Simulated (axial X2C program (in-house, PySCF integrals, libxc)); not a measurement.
## Spin–orbit effects down a group: molecules with O (ions), PBE0

Computed with an in-house all-electron X2C program for linear molecules (integrals from PySCF), spin-free (one-electron X2C) or two-component (2c: spin–orbit coupling with atomic mean-field Coulomb and Gaunt terms, which also bring small scalar terms), in Dyall basis sets with cores contracted in-house; open shells are unrestricted.

Basis sets: Ba dyall-cv3z, Be dyall-cv3z, O dyall-av3z, Ra dyall-cv3z.

```tsv
molecule	spin-free state	Re (Å)	ωe (cm⁻¹)	De (eV)	2c state	Re 2c (Å)	ωe 2c (cm⁻¹)	De 2c (eV)
BeO⁺	M_S = 1/2, Λ = 1	1.415	1288.9	3.69	Ω = 3/2	1.415	1288.9	3.69
BaO⁺	M_S = 1/2, Λ = 0	2.056	553.2	4.20	Ω = 1/2	2.054	553.4	4.20
RaO⁺	M_S = 1/2, Λ = 0	2.135	528.7	3.59	Ω = 1/2	2.129	531.4	3.61
```

(1) Work out the shifts from the spin-free to the two-component result.

Fragments in 2c: O + Be+, Ba+ + O, Ra+ + O. Each entry is the lowest single determinant of a limited PBE0 search at one distance. De goes to single-determinant-based atoms at the same level (for ions the charge split of lowest energy) and is withheld (n/a) where an atom does not fit its ground term or J level. Main or longest-lived isotopes. One determinant is a doubtful description, or other states lie close, for BaO⁺, RaO⁺; these need not be ground states, and all values refer to the states named. Some light 2c atoms are not at their ground J level, so De misses part of their lowering (0.04 eV or less). The functionals have no current term, which raises determinants with orbital currents.

## Answers

(1) 

| molecule | 2c state | ΔRe (Å) | Δωe (cm⁻¹) | ΔDe (eV) |
| --- | --- | --- | --- | --- |
| BeO⁺ | Ω = 3/2 | 0.000 | 0.0 | 0.00 |
| BaO⁺ | Ω = 1/2 | -0.002 | 0.2 | 0.00 |
| RaO⁺ | Ω = 1/2 | -0.006 | 2.7 | 0.02 |

Shifts of one unit in the last digit are rounding.

Timing: 6 timed runs behind this (inputs of 2 atoms) took 1.4 to 13 s of wall time each (median 8.3 s), on one thread of Arm Neoverse V1 or Arm Neoverse V2. The hosts were shared, so the times are rough.
